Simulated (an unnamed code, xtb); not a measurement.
**Two isomers of C3H6N2O2Si**

Structure a is `N[SiH2]Oc1cnco1`, a singlet and structure b is `C[SiH2]Oc1ncno1`, a singlet. Both are isolated molecules in the gas phase, relaxed with r2SCAN-D4/def2-SVP; each stands in its lowest conformer found.

Q: Estimate which is lower in electronic energy at CCSD(T)/def2-SVP + ΔMP2/def2-TZVPP, and by roughly how much.

A: The CCSD(T)/def2-SVP + ΔMP2/def2-TZVPP calculation puts structure a lower, by 26.9 kcal/mol.

The same difference at several levels:

```json
{"level": "GFN2-xTB", "geometry": "GFN2-xTB", "E(b) − E(a) (kcal/mol)": "+25.2", "departure from the last row (kcal/mol)": "−1.7", "job, with rough time for the two": "optimisation"}
{"level": "HF/STO-3G", "geometry": "GFN2-xTB", "E(b) − E(a) (kcal/mol)": "−6.4", "departure from the last row (kcal/mol)": "−33.3", "job, with rough time for the two": "single point, 0.36 s"}
{"level": "r2SCAN-D4/def2-SVP//GFN2-xTB", "geometry": "GFN2-xTB", "E(b) − E(a) (kcal/mol)": "+21.7", "departure from the last row (kcal/mol)": "−5.1", "job, with rough time for the two": "single point, 3.5 s"}
{"level": "r2SCAN-D4/def2-SVP", "geometry": "r2SCAN-D4/def2-SVP", "E(b) − E(a) (kcal/mol)": "+23.9", "departure from the last row (kcal/mol)": "−2.9", "job, with rough time for the two": "optimisation, 83 s"}
{"level": "HF/def2-SVP", "geometry": "r2SCAN-D4/def2-SVP", "E(b) − E(a) (kcal/mol)": "+27.7", "departure from the last row (kcal/mol)": "+0.8", "job, with rough time for the two": "part of the CCSD(T) run"}
{"level": "MP2/def2-SVP", "geometry": "r2SCAN-D4/def2-SVP", "E(b) − E(a) (kcal/mol)": "+27.5", "departure from the last row (kcal/mol)": "+0.7", "job, with rough time for the two": "part of the CCSD(T) run"}
{"level": "CCSD(T)/def2-SVP", "geometry": "r2SCAN-D4/def2-SVP", "E(b) − E(a) (kcal/mol)": "+24.0", "departure from the last row (kcal/mol)": "−2.9", "job, with rough time for the two": "single point"}
{"level": "CCSD(T)/def2-SVP + ΔMP2/def2-TZVPP", "geometry": "r2SCAN-D4/def2-SVP", "E(b) − E(a) (kcal/mol)": "+26.9", "departure from the last row (kcal/mol)": "", "job, with rough time for the two": "single point, 83 s"}
```

As drawn, b has 1 C–Si, 1 C∷N, 1 N∷O, 2 C–H in place of 1 N–Si, 1 C∷C, 1 C∷O, 2 N–H (∷ is an aromatic bond).

HF/STO-3G puts the two in the other order. The largest departure from CCSD(T)/def2-SVP + ΔMP2/def2-TZVPP is that of HF/STO-3G, 33.3 kcal/mol. The last row adds to CCSD(T) the change of the MP2 difference between the two basis sets, here +2.9 kcal/mol.

With thermal terms from frequencies at re-optimised GFN2-xTB minima (ideal gas, soft modes damped towards free rotors, one conformer each, 298.15 K, 1 atm): on the last row, ΔE + ΔZPE = +26.7, ΔH = +26.7, ΔG = +26.4 kcal/mol.

The correlated steps freeze 12 core orbitals. Codes used: unnamed code, xtb 6.7.1; the last row on 4 threads of Arm Neoverse V2 on a shared host.

Wall time of the runs with 14 atoms in the input: unnamed code (10 runs), 0.18 to 63 s each. They ran on 4 threads of Arm Neoverse V2. The times give a sense of scale. The machines were shared, so the times are rough. The unnamed code was a development build.
